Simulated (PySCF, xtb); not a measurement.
C3H8BFO, SMILES COB(C)CF.

GFN2-xTB run with xtb 6.7.1 at its own geometry gives an orbital gap of 5.62 eV and a dipole moment of 3.69 D.

Coordinates come from a PBE0-D3(BJ)/def2-SVP optimisation. A frequency run showed that this geometry is not a minimum. The structure was generated by enumeration, and PubChem lists no compound with its InChIKey, so it may never have been made. The values are those of a single conformer.

### Question
What does CAM-B3LYP/def2-TZVP (PySCF) give? (The exact figures need the calculation; the answer reports its results.)

### Answer
gap 10.94 eV (levels -9.57 and 1.37 eV), dipole 2.72 D.
